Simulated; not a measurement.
A nudged elastic band was laid between two geometries of CH7BFNO (12 atoms, charge 0, multiplicity 1).

Method: RKS PBE0/def2-SVP.

```json
{
 "movable images": "7",
 "climbing image": "yes",
 "spring": "5.0 eV/Å²",
 "optimiser": "quadratic models (default)",
 "start path": "through a guess of the saddle point",
 "force threshold": "0.05 eV/Å",
 "iteration limit": "60",
 "end points": "relaxed"
}
```

Image 0:

```xyz
12
Properties=species:S:1:pos:R:3
B 0.032 0.213 0.191
O -0.218 -0.550 1.357
H -1.146 -0.800 1.388
C 1.450 -0.038 -0.509
H 1.456 -1.048 -0.950
H 1.667 0.670 -1.328
H 2.289 -0.002 0.205
F -1.063 0.276 -0.679
N 0.080 1.847 0.755
H 0.289 2.506 0.006
H -0.824 2.092 1.161
H 0.790 1.935 1.481
```

Image 8:

```xyz
12
Properties=species:S:1:pos:R:3
B 0.162 0.839 -0.331
O -0.281 -0.610 2.130
H -1.036 -0.787 1.557
C 1.495 0.141 -0.761
H 1.597 -0.794 -0.185
H 1.465 -0.137 -1.827
H 2.394 0.749 -0.581
F -1.020 0.278 -0.674
N 0.087 2.024 0.424
H 0.906 2.560 0.675
H -0.791 2.494 0.603
H -0.178 0.347 2.046
```

(1) Which bonds break or form, and what moves?

(2) Give the energies along the band, and the barrier.

(3) What is the geometry of the highest image?

(4) What are the harmonic wavenumbers there?

## Answers

(1) Bonds broken: B1–O2, N9–H12. Bonds formed: O2–H12. CH7BFNO becomes CH5BFN + H2O.

(2) It converged. The highest image is number 4 of 0 to 8, 0.98 eV above the first end and 0.45 eV above the last; the last end lies 0.53 eV above the first. A vibrational analysis at the climbing image gives one clearly imaginary mode, 1119i cm⁻¹: a first-order saddle point. The orbitals stay closed-shell, which can raise the energy where a bond breaks towards radicals; this wasn't checked here.

| image | path coordinate (Å) | energy (eV) | B1–O2 (Å) | N9–H12 (Å) | O2–H12 (Å) |
| --- | --- | --- | --- | --- | --- |
| 0 | 0.00 | 0.00 | 1.42 | 1.02 | 2.69 |
| 1 | 0.64 | 0.01 | 1.42 | 1.02 | 2.52 |
| 2 | 1.27 | 0.03 | 1.42 | 1.02 | 2.41 |
| 3 | 1.91 | 0.19 | 1.45 | 1.03 | 1.91 |
| 4 | 2.54 | 0.98 | 1.62 | 1.36 | 1.17 |
| 5 | 3.13 | 0.72 | 2.13 | 1.90 | 0.98 |
| 6 | 3.72 | 0.55 | 2.74 | 2.20 | 0.97 |
| 7 | 4.31 | 0.53 | 2.86 | 2.27 | 0.97 |
| 8 | 4.89 | 0.53 | 2.89 | 2.35 | 0.97 |

(3) 
```xyz
12
Properties=species:S:1:pos:R:3
B 0.107 0.457 0.052
O -0.165 -0.248 1.487
H -1.033 -0.673 1.464
C 1.494 0.013 -0.572
H 1.479 -1.056 -0.838
H 1.707 0.578 -1.494
H 2.339 0.167 0.119
F -1.032 0.232 -0.703
N 0.018 1.868 0.734
H 0.873 2.414 0.790
H -0.738 2.450 0.382
H -0.247 0.902 1.656
```

(4) 1119i, 189, 263, 277, 327, 389, 400, 575, 602, 707, 778, 802, 826, 854, 888, 1011, 1124, 1252, 1357, 1441, 1446, 1540, 1563, 1965, 3052, 3144, 3151, 3572, 3671, 3863 cm⁻¹.

Run time: 6.3 min on 2 threads of Arm Neoverse V2 (shared host), peak memory 0.22 GiB.
